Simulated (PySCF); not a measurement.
Geometry (Å), atoms numbered from 1 in this order:
```xyz
21

Mo    0.135    0.160   -1.111
N     0.129    0.136    1.231
C     0.618   -1.106    1.828
C    -1.134    0.558    1.837
H     0.818    0.861    1.430
H     1.602   -1.359    1.411
H    -0.076   -1.924    1.587
H     0.699   -1.031    2.928
H    -1.057    0.638    2.937
H    -1.439    1.530    1.427
H    -1.916   -0.175    1.597
C     0.192    0.230   -3.085
O     0.228    0.274   -4.235
C     2.175    0.182   -1.106
O     3.321    0.188   -1.157
C    -1.902    0.115   -1.235
O    -3.041    0.087   -1.362
C     0.088    2.199   -1.091
O     0.055    3.345   -1.132
C     0.156   -1.878   -1.246
O     0.162   -3.016   -1.380
```

- GIAO PBE0/pcSseg-1 (def2-TZVP on Mo) shieldings
- structure optimised with PBE0-D3(BJ)/def2-SVP
- program: PySCF 2.14.0 with density-fitted response routines
- scalar relativity only through the core potential, no solvent model, equivalent nuclei averaged, a single conformation

δ = σ(ref) − σ, references computed at the same level: 13C, 1H against TMS; NH3 for 15N; H2O for 17O.

```tsv
atoms	nucleus	count	δ (ppm)
H6/H7/H8/H9/H10/H11	1H	6	2.48
O13	17O	1	428.0
C12	13C	1	225.3
N2	15N	1	?
O15/O17/O19/O21	17O	4	417.5
C3/C4	13C	2	49.5
C14/C16/C18/C20	13C	4	?
H5	1H	1	1.67
```

Task: Estimate the values marked ?.

Result: 
- C14/C16/C18/C20: 216.2 ppm, carbon bonded to Mo, O
- N2: 19.3 ppm, nitrogen bonded to 2 C, Mo, H

Mo is described by an effective core potential, so it has no shielding of its own here; spin–orbit effects on the atoms bonded to it, which can be large, are absent, and the values of these neighbours are rough. Exchangeable OH/NH protons stand at their gas-phase positions; hydrogen bonding in a real sample shifts them, mostly to higher δ. Shifts are as computed, not scaled to solution data. Of 1313 compounds with measured shifts, 239 miss one by over three times the rms of a fit or turn the order of signals round; such compounds aren't used in these exercises. Unscaled 17O shifts of doubly bonded oxygen tend to come out too high, by tens of ppm or more. Experimental scales use liquid or dissolved standards, which lie at an offset from isolated NH3 (liquid NH3: subtract about 20 ppm) and H2O (liquid H2O: subtract about 36 ppm).

Cost: the PBE0/pcSseg-1 Mo:def2-TZVP NMR shielding run behind this (21 atoms in its input) took 61 s (wall time) on 2 threads of Intel Xeon 6975P-C, with a peak memory of 2.5 GiB. The host was shared with other jobs.
